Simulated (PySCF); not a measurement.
Several molecules and their computed UV-vis stick spectra, shuffled. Computed, not measured: PySCF 2.14.0, density-fitted response routines, TDDFT B3LYP/def2-SVPD, vertical, gas phase, core orbitals frozen in the response. Geometries: GFN2-xTB; one conformer of each isolated species. Triplets are in the Tamm–Dancoff approximation.

A. `C[SiH2][Si@H]([SiH3])[SiH2]O`
B. `NC(=O)C#CCC(F)(F)F`
C. `C[C@@H](F)[C@@H](F)C=O`
D. `C=C(OC)C(F)F`
E. `Cl[SiH2]Cl`

Lowest singlet levels (six at most, fewer where fewer were computed) with oscillator strengths:

1. 4.17 eV (f 0.000); 6.71 eV (f 0.044); 6.93 eV (f 0.001); 7.55 eV (f 0.006); 7.71 eV (f 0.006); 7.81 eV (f 0.022); T1 3.57 eV
2. 7.49 eV (f 0.012); 7.60 eV (f 0.000); 7.99 eV (f 0.032); 8.07 eV (f 0.024); 8.14 eV (f 0.000); 8.15 eV (f 0.007); T1 7.19 eV
3. 6.45 eV (f 0.030); 6.59 eV (f 0.210); 7.10 eV (f 0.000); 7.34 eV (f 0.002); 7.45 eV (f 0.019); 7.84 eV (f 0.000); T1 4.16 eV
4. 4.85 eV (f 0.000); 5.86 eV (f 0.000); 6.02 eV (f 0.046); 6.32 eV (f 0.094); 6.67 eV (f 0.002); 6.96 eV (f 0.006); T1 4.44 eV
5. 5.93 eV (f 0.074); 6.10 eV (f 0.042); 6.39 eV (f 0.022); 6.44 eV (f 0.001); 6.53 eV (f 0.031); 6.90 eV (f 0.029); T1 5.37 eV

**Question.** Match each spectrum to its molecule.

**Answer.** 1 = C, 2 = E, 3 = D, 4 = B, 5 = A.
- A: S1 at 5.93 eV, HOMO→LUMO (95%); Löwdin shares by element: HOMO silicon 64% or more, carbon 9% (atoms not listed hold the other 27%); LUMO silicon 54% or more, oxygen 12% (atoms not listed hold the other 34%); HOMO -7.70 and LUMO -0.91 eV.
- B: S1 at 4.85 eV, HOMO→LUMO (99%); Löwdin shares by element: HOMO oxygen 64%, carbon 28% or more; LUMO carbon 58% or more, oxygen 18% (atoms not listed hold the other 23%); HOMO -7.73 and LUMO -1.34 eV; point group Cs, 2 of its 6 listed states under f = 0.0005.
- C: S1 at 4.17 eV, HOMO→LUMO (99%); S1 has the pattern of n→π* at C=O; HOMO -8.00 and LUMO -1.98 eV.
- D: S1 at 6.45 eV, HOMO→LUMO+1 (99%); Löwdin shares by element: HOMO carbon 57% or more, oxygen 26% (atoms not listed hold the other 16%); LUMO carbon 67% or more, oxygen 10% (atoms not listed hold the other 23%); HOMO -7.05 and LUMO -0.38 eV; point group Cs, 2 of its 6 listed states under f = 0.0005.
- E: S1 at 7.49 eV, HOMO→LUMO (99%); Löwdin shares by element: HOMO chlorine 58%, silicon 19%, hydrogen 12% or more; LUMO chlorine 49%, silicon 32%, hydrogen 10% or more; HOMO -8.92 and LUMO -0.25 eV; point group C2v, 2 of its 6 listed states under f = 0.0005.

Timing: 5 timed runs behind this (TDDFT B3LYP/def2-SVPD; inputs of 5 to 18 atoms) took 3.5 to 84 s of wall time each (median 50 s), on one thread of Arm Neoverse N1 (where recorded). Some hosts were shared with other jobs, which can slow a run.
